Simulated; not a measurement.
Results of a calculation; reference values are marked as such.
Er67+, configuration 1s1 (the NIST ground configuration). Level of theory: scalar-relativistic Kohn-Sham, MS2 meta-GGA, spin-unpolarised, spherical densities, finite nucleus; meta-GGA in the generalised Kohn-Sham scheme; Fermi nuclear charge, rms radius 5.2516 fm; without spin polarisation the odd electron is poorly described (a radial shooting solver on a logarithmic mesh with Libxc functionals).

Normalised radial functions P(r) = r R(r), r in bohr:

r             1s
0.001071  1.6110
0.001298  1.8745
0.00156   2.1607
0.00189   2.4962
0.002272  2.8538
0.002753  3.2632
0.003309  3.6866
0.004009  4.1529
0.004819  4.6114
0.005839  5.0830
0.007019  5.5040
0.008505  5.8779
0.01022   6.1362
0.01239   6.2581
0.01489   6.1944
0.01804   5.9079
0.02169   5.4117
0.02628   4.6816
0.03158   3.8310
0.03827   2.8754
0.04637   1.9608
0.05574   1.2186
0.06753   0.6468
0.08118   0.3009
0.09836   0.1109
0.1182    0.0338
0.1433    0.0073
0.1722    0.0012
0.2086    0.0001
0.2508    0.0000

1s: eigenvalue -66736 eV, 0 radial nodes, <r> = 0.0202 bohr, 90 % of the charge inside 0.0365 bohr.

Empty levels of this run are not shown, since the potential may be unsettled where no density lies.

Timing: the calculation behind this needed 0.02 s of wall time on one thread (processor not recorded).
